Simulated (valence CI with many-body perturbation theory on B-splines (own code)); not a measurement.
Es⁵⁸⁺ in three bases

Computed by valence CI with perturbative core correlation (CI+MBPT): five valence electrons over a frozen Dirac-Fock core [Kr], a basis of 7 s, 7 p, 8 d, 6 f, 4 g, 1 h functions for each j, with the one-electron correlation potential Σ1, the two-electron term Σ2, the three-electron term Σ3, Breit, model QED; selected CI, second order for the rest, scaled by the run's own slope (own B-spline code, finite nucleus).

No measured spectrum was set against this ion. As an estimate, large intervals hold to a few tenths of a per cent, small ones and those within an open d or f shell to about a per cent. Among the levels kept, up to 340 cm⁻¹ of a level comes from second order outside the variational space, and about a tenth of that is noise between levels of different J, which matters for small intervals. The list stops below the first excitations out of the core. Only levels of the ground parity were solved; by the run's estimate the other parity begins above the list, which can be wrong where configurations are misplaced.

The reference run has the lowest level (4d3/2^4 4d5/2) J=5/2 and an ionisation energy of 3696.40 eV. Its largest variational space holds 19998 state functions.

Levels are named by their leading jj configuration (3d3/2^4 stands for four electrons in 3d with j = 3/2), which in mixed levels can hold well under half, so a name can repeat and another be missing. Letters in brackets count levels of one name in rising energy.

Changed runs:
A. basis 6 s, 6 p, 5 d, 5 f, 1 g
B. basis 5 s, 5 p, 4 d, 4 f

Excitation energies of the reference run in cm⁻¹, and shifts in cm⁻¹:

| Level | Reference | A | B |
| --- | --- | --- | --- |
| (4d3/2^3 4d5/2^2) J=5/2 [a] | 611186 | -298 | -749 |
| (4d3/2^3 4d5/2^2) J=7/2 [a] | 664479 | -140 | +89 |
| (4d3/2^3 4d5/2^2) J=3/2 [a] | 673275 | -119 | +62 |
| (4d3/2^3 4d5/2^2) J=11/2 | 675312 | -30 | +99 |
| (4d3/2^3 4d5/2^2) J=9/2 | 699663 | -67 | +555 |
| (4d3/2^3 4d5/2^2) J=5/2 [b] | 718251 | -22 | +958 |
| (4d3/2^3 4d5/2^2) J=7/2 [b] | 736577 | +17 | +1027 |
| (4d3/2^3 4d5/2^2) J=1/2 | 740652 | -22 | +1133 |
| (4d3/2^3 4d5/2^2) J=3/2 [b] | 826465 | +158 | +1720 |
| (4d3/2^2 4d5/2^3) J=5/2 [a] | 1268750 | -387 | -887 |
| (4d3/2^2 4d5/2^3) J=7/2 [a] | 1313080 | -292 | -147 |
| (4d3/2^2 4d5/2^3) J=11/2 | 1319060 | -191 | -187 |
| Ionisation energy (eV) | 3696.40 | -0.08 | -0.22 |

Time and hardware: 3 timed runs behind this took 45 s to 1.7 min of wall time each, on one thread of Arm Neoverse V1. The hosts were shared with other jobs.
